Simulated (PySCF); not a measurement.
Stepwise substitution at one centre (Sn CH3-C2H5). All species are isolated molecules in the gas phase. One relaxed conformer stands for each flexible species; it need not be the lowest. Strings in code marks are SMILES.

Level of theory: TPSSh-D3(BJ)/def2-TZVP // B3LYP-D3(BJ)/def2-SVP run with PySCF. Delta-SCF ions had no search for a lower state. Excitations are Tamm–Dancoff values on a coarser integration grid. The basis has no diffuse functions, so Rydberg states are missing or too high.

```json
[
 {"species": "0 of 4 CH3 replaced by C2H5 (`[CH3][Sn]([CH3])([CH3])[CH3]`)", "HOMO (eV)": "-6.98", "vertical ionisation energy (Delta-SCF) (eV)": "9.17", "brightest of the four lowest singlets (TDA) (eV)": "6.96"},
 {"species": "1 of 4 CH3 replaced by C2H5 (`[CH3][Sn]([CH3])([CH3])[CH2]C` (C–C–Sn–C torsion 60°))", "HOMO (eV)": "-6.55", "vertical ionisation energy (Delta-SCF) (eV)": "8.75", "brightest of the four lowest singlets (TDA) (eV)": "6.96"},
 {"species": "2 of 4 CH3 replaced by C2H5", "HOMO (eV)": "-6.42", "vertical ionisation energy (Delta-SCF) (eV)": "[?]", "brightest of the four lowest singlets (TDA) (eV)": "[?]"},
 {"species": "3 of 4 CH3 replaced by C2H5 (`[Sn]([CH2]C)([CH2]C)([CH3])[CH2]C`)", "HOMO (eV)": "-6.39", "vertical ionisation energy (Delta-SCF) (eV)": "[?]", "brightest of the four lowest singlets (TDA) (eV)": "–"},
 {"species": "4 of 4 CH3 replaced by C2H5", "HOMO (eV)": "-6.36", "vertical ionisation energy (Delta-SCF) (eV)": "8.32", "brightest of the four lowest singlets (TDA) (eV)": "–"}
]
```

Q: Some entries are withheld; supply them.

A: 
- 2 of 4 CH3 replaced by C2H5, vertical ionisation energy (Delta-SCF) (eV): 8.51
- 2 of 4 CH3 replaced by C2H5, brightest of the four lowest singlets (TDA) (eV): 6.62
- 3 of 4 CH3 replaced by C2H5 (`[Sn]([CH2]C)([CH2]C)([CH3])[CH2]C`), vertical ionisation energy (Delta-SCF) (eV): 8.44
